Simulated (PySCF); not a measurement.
Work out the structure from these simulated measurements.

Formula: C4H10BF.

| Quantity | Value |
| --- | --- |
| Rotational structure | rotational constants A, B, C: 5.217, 2.051, 1.700 GHz [PBE0-D3(BJ)/def2-SVP] |
| NMR, other nuclei | isotropic shieldings of nuclei other than C and H, by class: 44 (1 B), 177 (1 F) ppm [GIAO KT2/pcSseg-1] |
| UV, first state | lowest singlet excitation: 6.11 eV (203 nm, f = 0.001) [TDDFT PBE0/def2-SVPD] |
| 13C NMR | chemical shifts (computed TMS as zero) by class: 15.6 (2 C), 8.6 (2 C) ppm [GIAO KT2/pcSseg-1] |
| XPS | B1s 197.1, C1s 290.2 (×2), C1s 290.7 (×2), F1s 692.6 eV [ΔSCF SCAN, pcX-2 on the ionised atom, pcseg-1 elsewhere, spin-free X2C] |
| Dipole | 1.36 D [PBE0/def2-SVPD] |
| Triplet | lowest triplet excitation (Tamm–Dancoff): 5.59 eV [TDA PBE0/def2-SVPD] |
| UV, strongest line | among the 10 lowest singlet transitions: S10 at 8.93 eV (139 nm, f = 0.264) [TDDFT PBE0/def2-SVPD] |

The electronic properties come from PySCF, for the isolated species, density fitting. Levels stand in brackets. Geometry: PBE0-D3(BJ)/def2-SVP, one conformer, isolated molecule. NMR values are class means; diastereotopic atoms form classes of their own.

Question: Propose a structure and show how it fits.

Answer: 4 carbons fall into 2 classes; from least to most shielded: carbon bonded to B, C and 2 H (15.6 ppm, 2 C), carbon bonded to C and 3 H (8.6 ppm, 2 C). The other shieldings belong to: 44 ppm, boron bonded to 2 C and F; 177 ppm, fluorine bonded to B. The core levels belong to: B1s 197.1 eV, boron bonded to 2 C and F; C1s 290.2 eV, carbon bonded to B, C and 2 H; C1s 290.7 eV, carbon bonded to C and 3 H; F1s 692.6 eV, fluorine bonded to B. One atom of each topological class was ionised and stands for its class. The optimised geometry has point group C1 and is an asymmetric top. Structure: `CCB(F)CC` (BEt2F). The assignments are read from this structure; whether some other isomer fits the data as well wasn't checked.

Run times: 4 timed runs behind this (inputs of 16 atoms) took 30 s to 3.6 min of wall time each, on one thread of Arm Neoverse N1. For example: KT2/pcSseg-1 NMR shielding, 30 s; TDDFT PBE0/def2-SVPD, 54 s; PBE0-D3(BJ)/def2-SVP geometry optimisation, 3.6 min. Each time covers all that its run computed. The hosts were shared, so the times are rough.
